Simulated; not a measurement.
Values are calculated unless marked as measured or tabulated.
Problem. The fermium ion Fm8+ is in [Rn] 5f(5/2: 6, 7/2: 0). Level of theory: Dirac Kohn-Sham, BLYP, spin-unpolarised, spherical densities, finite nucleus; Fermi nuclear charge, rms radius of each element as measured or else 0.836 A^(1/3) + 0.57 fm (a radial shooting solver on a logarithmic mesh with Libxc functionals). Sub-shells are occupied by j as written (lower j first in brackets). One electron is removed from 5f5/2, 6p3/2, 6s1/2, 6p1/2 in turn, with full relaxation. Which removal costs least, and what does each cost?

Solution. 6p3/2 135.57 eV; 5f5/2 140.69 eV; 6p1/2 158.04 eV; 6s1/2 185.25 eV. The 6p3/2 electron leaves first.

Cost: 5 timed runs behind this took 0.24 to 0.25 s of wall time each (median 0.25 s), on one thread (processor not recorded).
